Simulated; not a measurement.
A set of 12 reactions (ligand exchange), with CCSD(T)/CBS values in kJ/mol:

| reaction | ΔE |
| --- | --- |
| `[GeH3][GeH3]` + `C=C[SiH2]S` → `C=C[SiH2][S][GeH3]` + GeH₄ | -20.5 |
| `C=CN(C)[SiH3]` + `[OH][MgH]` → `[MgH][O][SiH3]` + `C=CNC` | -65.9 |
| `FBB[SiH3]` + CH₃OH → `COB[SiH3]` + `BF` | -162.7 |
| `C[SiH](S)[SiH2][AlH2]` + `O[SiH3]` → `C[SiH](S)O[SiH3]` + `[AlH2][SiH3]` | -69.7 |
| `[BH2][AlH2]` + `[SiH3][AlH][SH]` → `[AlH2][S][AlH][SiH3]` + BH₃ | -158.0 |
| `[GeH3][SiH]1CS1` + `C=C[SiH2]S` → `C=C[SiH2][S][GeH3]` + `C1[SiH2]S1` | -28.2 |
| `C=C(F)[SiH2][AlH2]` + `[OH][AlH2]` → `[AlH2][O][SiH2][AlH2]` + `C=CF` | -97.7 |
| `C[B](N)[GaH2]` + `O[SiH3]` → `CB(N)O[SiH3]` + `[GaH3]` | -134.5 |
| `BC#N` + `N[SiH2][SiH3]` → `BN[SiH2][SiH3]` + `C#N` | -93.1 |
| `[AlH2][CH]([AlH2])[GeH3]` + `[CH3][Al]([OH])[F]` → `[CH3][Al]([F])[O][GeH3]` + `[AlH2][CH2][AlH2]` | -24.9 |
| `[F][Zr]([F])([F])[F]` + H₂S → `[F][Zr]([F])([F])[SH]` + H–F | 84.0 |
| `F[CH]([SiH3])[GeH3]` + `CCBO` → `CCBO[SiH3]` + `F[CH2][GeH3]` | -96.7 |

Computed with an electronic-structure code on PBE0-D4/def2-TZVP structures; ΔE is electronic, products minus reactants. CBS: MP2 limit from def2 TZ/QZ plus the TZ coupled-cluster correction, frozen cores. This one scheme is used for every species. Functionals use def2-TZVPP. B3LYP here is the variant with VWN-RPA as its local correlation; programs differ in this. def2 core potentials past Kr. For Ga, Ge, Mg, Zr outer-core shells are correlated without core-valence functions, which leaves a few kJ/mol of doubt a bond. Scalar relativity is left out up to krypton. One conformer a species, not always the lowest. Close contacts that the SMILES don't draw, and that count in the energies: Al···S 2.52 Å in `C[SiH](S)[SiH2][AlH2]`; H···Al 2.01 Å in `[AlH2][S][AlH][SiH3]`.

Question: Give the mean, mean absolute and largest difference (level minus CCSD(T)/CBS, kJ/mol) for: PBE-D4, ωB97X-V, ωB97M-V, B2PLYP, PBE, r2SCAN, B3LYP, MP2/def2-TZVPP, SCS-MP2/def2-TZVPP, CCSD(T)/def2-TZVPP, MP2/def2-QZVPP, SCS-MP2/def2-QZVPP, HF/CBS(def2), CCSD/CBS(def2). (Estimate.)

Answer: the program gave:
| level | mean | mean absolute | largest |
| --- | --- | --- | --- |
| PBE-D4 | 9.1 | 9.1 | 32.8 |
| ωB97X-V | 0.3 | 4.3 | 15.2 |
| ωB97M-V | -0.7 | 2.9 | 10.6 |
| B2PLYP | -2.2 | 7.4 | -14.8 |
| PBE | 9.8 | 10.9 | 28.1 |
| r2SCAN | 1.6 | 5.1 | 10.2 |
| B3LYP | 0.1 | 10.7 | 22.4 |
| MP2/def2-TZVPP | -3.8 | 4.3 | -10.4 |
| SCS-MP2/def2-TZVPP | -5.1 | 6.2 | -12.5 |
| CCSD(T)/def2-TZVPP | -1.0 | 2.2 | -4.9 |
| MP2/def2-QZVPP | -3.5 | 4.1 | -13.0 |
| SCS-MP2/def2-QZVPP | -5.0 | 6.0 | -13.0 |
| HF/CBS(def2) | -13.8 | 23.2 | -57.8 |
| CCSD/CBS(def2) | -0.9 | 3.7 | -9.4 |

The largest T1 diagnostic in the set is 0.018, for `[F][Zr]([F])([F])[SH]` (customary mark 0.02).

CCSD(T)/CBS is a level of theory with its own doubt, and the functionals carry their triple-zeta basis error, so these figures describe this set and don't rank the functionals.

Wall-clock times of runs on species here (2 to 14 atoms): PBE-D4/def2-TZVPP single point (45 runs), 0.2 to 6.5 s each on 2 to 4 threads, plus one NVIDIA H100 GPU for one of the runs; wB97X-V/def2-TZVPP single point (45 runs), 0.4 to 20 s each on 2 to 4 threads, plus one NVIDIA H100 GPU for one of the runs; PBE0-D4/def2-TZVP relaxation (45 runs), 0.6 s to 6.5 min each on 2 to 4 threads, plus one NVIDIA H100 GPU for one of the runs; PBE0-D4/def2-TZVP vibrational analysis (39 runs), 1.2 s to 5.3 min each on 2 to 4 threads, plus one NVIDIA H100 GPU for one of the runs. They ran on various AMD EPYC, Arm Neoverse and Intel Xeon processors (where recorded). Some hosts and some GPUs were shared with other jobs. The program was a development build.
